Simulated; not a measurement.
Gas-phase electronic energies from the program, PBE0-D4/def2-TZVP geometries. CBS: MP2 limit from def2 TZ/QZ plus the TZ coupled-cluster correction, frozen cores. Double bonds are as drawn, so ΔE can hold a change between cis and trans. DFT in def2-TZVPP. B3LYP here is the variant with VWN-RPA as its local correlation; programs differ in this. Each species was taken in one conformer, which may not be the lowest.

Consider the formal exchange of groups at the Si–C bond: `[SiH3]C[SiH2]C=S` + `O/C=C\Cl` → `O[SiH2]C=S` + `[SiH3]C/C=C/Cl`.

```
             level  ΔE (kJ/mol)  difference from CCSD(T)/CBS
            PBE-D4        -91.1                         18.2
         r2SCAN-D4       -100.6                          8.7
           PBE0-D4        -95.7                         13.6
          B3LYP-D4       -103.5                          5.8
           ωB97X-V       -101.1                          8.2
           ωB97M-V       -102.3                          7.0
            B2PLYP       -111.3                         -2.0
               PBE        -94.7                         14.6
            r2SCAN       -101.5                          7.8
              PBE0        -99.1                         10.2
             B3LYP       -109.4                         -0.1
     HF/def2-TZVPP       -121.2                        -11.9
    MP2/def2-TZVPP       -113.1                         -3.8
SCS-MP2/def2-TZVPP       -114.8                         -5.5
   CCSD/def2-TZVPP       -111.1                         -1.8
CCSD(T)/def2-TZVPP       -108.4                          0.9
     HF/def2-QZVPP       -121.9                        -12.6
    MP2/def2-QZVPP       -113.8                         -4.5
SCS-MP2/def2-QZVPP       -115.7                         -6.4
      HF/CBS(def2)       -122.0                        -12.7
     MP2/CBS(def2)       -114.0                         -4.7
    CCSD/CBS(def2)       -112.0                         -2.7
       CCSD(T)/CBS       -109.3                            0
```

Largest T1 diagnostic among the species: 0.015.

In def2-TZVPP, CCSD(T) changes the Hartree–Fock value by +12.8 kJ/mol (the triples alone add +2.7 kJ/mol) and MP2 changes it by +8.1 kJ/mol. The D4 term adds +6.0 kJ/mol with B3LYP and +3.4 kJ/mol with PBE0; it sums over pairs of atoms, weighted by their polarisabilities, and B3LYP, whose exchange is more repulsive, gets the larger term. From PBE to PBE0 (25 % exact exchange), in def2-TZVPP and without D4, ΔE moves by −4.3 kJ/mol.

CCSD(T)/CBS has its own doubt, a few kJ/mol and more with outer-core shells, so smaller differences from it don't rank the levels.

Wall-clock times of runs on species here (7 to 13 atoms): PBE-D4/def2-TZVPP single point (4 runs), 2.1 to 4 s each; B3LYP-D4/def2-TZVPP single point (4 runs), 3.2 to 8 s each; wB97X-V/def2-TZVPP single point (4 runs), 6.5 to 13 s each; wB97M-V/def2-TZVPP single point (4 runs), 9 to 19 s each; PBE0-D4/def2-TZVP relaxation (4 runs), 19 to 59 s each; PBE0-D4/def2-TZVP vibrational analysis (3 runs), 75 s to 4.1 min each. They ran on 2 to 4 threads of AMD EPYC 7B13 or Arm Neoverse V1 (where recorded). Some hosts were shared, and the program was a development build.
